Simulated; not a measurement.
Species: the actinium ion Ac4+. Configuration: [Hg] 6p5 (the NIST ground configuration). Calculated with a radial shooting solver on a logarithmic mesh with Libxc functionals: scalar-relativistic Kohn-Sham, AM05, spin-polarised, spherical densities, point nucleus; open shells are filled with parallel spins first.

Unscreened Slater integrals over Kohn-Sham orbitals (hartree). They are taken over the spin-up orbitals.

integral      value
F0(6p,6p)   0.48183
F2(6p,6p)   0.26621
F0(6p,6s)   0.51957
G1(6p,6s)   0.33037
F0(6p,5d)   0.58212
F2(6p,5d)   0.20119
G1(6p,5d)  0.063855
G3(6p,5d)  0.060252
F0(6s,6s)   0.57351
F0(6s,5d)   0.67178
G2(6s,5d)   0.12311
F0(5d,5d)   0.93805
F2(5d,5d)   0.49744
F4(5d,5d)   0.33786

Derived for the open shells (J is the average intra-shell exchange parameter used in DFT+U). 6p: J = F2/5 = 0.05324 hartree.

Run time: the calculation behind this took 0.77 s of wall time on one thread (processor not recorded).
